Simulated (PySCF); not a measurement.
A PySCF script (with the pyscf-properties extension) for the NMR shieldings of `[C]1(CC=C)=CC(=O)[SiH2][GeH2]1`, C6H10GeOSi, on a GFN2-xTB geometry:

```python
import basis_set_exchange as bse
import numpy as np
from pyscf import gto, dft
from pyscf.prop import nmr

atoms = """
C     2.797971    0.033655    1.276758
C     2.254149    0.066375    0.074864
C     1.311012   -0.977525   -0.447933
C    -0.067301   -0.394312   -0.438056
C    -0.642928    0.068630   -1.556359
C    -1.970207    0.687333   -1.570713
O    -2.485416    1.118013   -2.583708
Si   -2.870663    0.790588    0.142905
Ge   -1.090956   -0.234146    1.248588
H     3.457653    0.810359    1.624776
H     2.615731   -0.782360    1.957830
H     2.443409    0.893488   -0.596900
H     1.605165   -1.269900   -1.460114
H     1.339544   -1.850571    0.208696
H    -0.148048    0.007483   -2.521050
H    -4.117548    0.030638    0.108133
H    -3.110238    2.186852    0.498883
H    -0.192030    0.468401    2.233444
H    -1.139104   -1.643749    1.792495
"""
names = dict.fromkeys(["C", "O", "Si", "Ge", "H"], "pcSseg-1")
basis = {el: gto.basis.parse(bse.get_basis(n, elements=[el], fmt="nwchem")) for el, n in names.items()}
mol = gto.M(atom=atoms, basis=basis, charge=0, verbose=0)
mf = dft.RKS(mol, xc="PBE0")
mf.grids.level = 2
mf.grids.alignment = dft.numint.BLKSIZE   # the property module wants whole blocks of grid points
mf.conv_tol = 1e-9
mf.kernel()

calc = nmr.RKS(mf)   # GIAO
C = mf.mo_coeff
Co = C[:, mf.mo_occ > 0]
resp = mf.gen_response(singlet=True, hermi=2)
def vind(x):   # induced exchange potential for any number of trial vectors
    d = np.einsum("pi,xij,qj->xpq", C, 2 * x.reshape(-1, C.shape[1], Co.shape[1]), Co, optimize=True)
    return np.einsum("xpq,pi,qj->xij", resp(d - d.transpose(0, 2, 1)), C, Co, optimize=True).ravel()
mo1, _ = nmr.rhf.solve_mo1(calc, with_cphf=vind)
sigma = calc.kernel(mo1)
for i, s in enumerate(sigma):   # ppm
    w = np.linalg.eigvalsh((s + s.T) / 2)
    print("%2d %-2s iso %8.1f  s11 %8.1f  s22 %8.1f  s33 %8.1f" % (i, mol.atom_pure_symbol(i), w.mean(), *w))
```

**Question.** Give the expected output.

**Answer.** 
```
 0 C  iso     60.6  s11    -51.2  s22     76.3  s33    156.8
 1 C  iso     43.5  s11    -75.6  s22     53.0  s33    153.0
 2 C  iso    135.8  s11    118.2  s22    141.5  s33    147.7
 3 C  iso     -2.1  s11   -130.1  s22    -34.2  s33    158.0
 4 C  iso     30.5  s11    -61.8  s22     38.5  s33    114.7
 5 C  iso    -48.7  s11   -120.9  s22    -82.5  s33     57.3
 6 O  iso   -497.6  s11  -1371.3  s22   -449.0  s33    327.6
 7 Si iso    452.1  s11    428.3  s22    444.2  s33    483.8
 8 Ge iso   1605.1  s11   1517.5  s22   1596.5  s33   1701.4
 9 H  iso     26.2  s11     23.1  s22     25.6  s33     29.8
10 H  iso     26.1  s11     21.9  s22     26.1  s33     30.3
11 H  iso     25.9  s11     22.9  s22     26.5  s33     28.4
12 H  iso     28.0  s11     24.5  s22     26.5  s33     33.0
13 H  iso     28.5  s11     25.7  s22     27.8  s33     31.9
14 H  iso     24.9  s11     21.6  s22     24.3  s33     28.7
15 H  iso     27.8  s11     24.1  s22     25.3  s33     34.0
16 H  iso     27.9  s11     24.2  s22     25.3  s33     34.0
17 H  iso     27.3  s11     20.0  s22     23.8  s33     38.1
18 H  iso     27.7  s11     21.2  s22     22.7  s33     39.3
```

These numbers come from an equivalent density-fitted implementation of the same equations, which agrees with the script to about 0.01 ppm for H and up to a few tenths of a ppm for heavy atoms, so last digits may differ.

Relativistic effects, spin–orbit coupling among them, are left out; they matter for Ge and for the light atoms bonded to it.

Size and cost of the density-fitted run: 234 basis functions, 75 s wall time on 1 thread of an Intel Xeon 6975P-C, shared host; peak memory 1.1 GiB.
